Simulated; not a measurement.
Am90+, 5 electrons, occupied as [He] 2s2 2p1. All-electron calculation, scalar-relativistic Kohn-Sham, Slater X-alpha with alpha = 0.714, spin-polarised, spherical densities, point nucleus; open shells are filled with parallel spins first (spin-orbit coupling, left out, can overturn this in heavy ions). Program: a radial shooting solver on a logarithmic mesh with Libxc functionals.

Normalised radial functions P(r) = r R(r), r in bohr:

```
   r/bohr * 2p up (the largest magnitude, 4.35, reaches the edge; | marks zero)
0.0005831 *
0.0007009 *
0.0008425 *
 0.001013 |*
 0.001217 |*
 0.001463 |*
 0.001773 |*
 0.002131 | *
 0.002562 |  *
 0.003079 |  *
 0.003701 |    *
 0.004485 |     *
  0.00539 |       *
 0.006479 |          *
 0.007788 |             *
 0.009362 |                 *
  0.01125 |                     *
  0.01363 |                           *
  0.01639 |                                 *
   0.0197 |                                       *
  0.02368 |                                             *
  0.02846 |                                                  *
  0.03421 |                                                      *
  0.04146 |                                                      *
  0.04983 |                                                   *
   0.0599 |                                            *
    0.072 |                                   *
  0.08654 |                        *
    0.104 |               *
    0.126 |       *
   0.1515 |  *
   0.1821 |*
```

2p up: eigenvalue -30484 eV, 0 radial nodes, <r> = 0.0492 bohr, 90 % of the charge inside 0.0800 bohr.

Cost: the run behind this took 0.07 s (wall time) on one thread (processor not recorded).
